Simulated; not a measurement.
Correlation energies of `N#[C][SnH]([Cl])[Cl]` by basis set

```tsv
atom	x (Å)	y (Å)	z (Å)
N1	-1.403	2.285	-0.145
C2	-0.834	1.285	-0.093
Sn3	0.159	-0.559	-0.011
Cl4	1.013	-0.739	2.113
Cl5	1.916	-0.413	-1.481
H6	-0.852	-1.859	-0.383
```

The species carries charge 0 and has multiplicity 1. Correlated methods include outer-core shells of Sn, which these sets cover unevenly. Sn: def2 effective core potential. Geometry: relaxed with PBE0-D4/def2-TZVP. Frozen core, restricted reference.

```csv
basis,HF (Eh),MP2 corr.
def2-SVP,-1224.95465,-0.64073
def2-TZVPP,-1225.39535,-1.02137
def2-QZVPP,-1225.42695,-1.29573
```

Estimate the CCSD correlation energy and the (T) correction in each basis where they were run (hartree).


```
     basis  CCSD corr.       (T)
  def2-SVP    -0.67610  -0.02217
def2-TZVPP    -1.04760  -0.04608
```

Wall-clock times of runs on this molecule (6 atoms): PBE0-D4/def2-SVP single point, 1.2 s; PBE0-D4/def2-TZVP vibrational analysis, 1.8 min. They ran on 4 threads of Arm Neoverse V1. The hosts were shared with other jobs. The program was a development build.
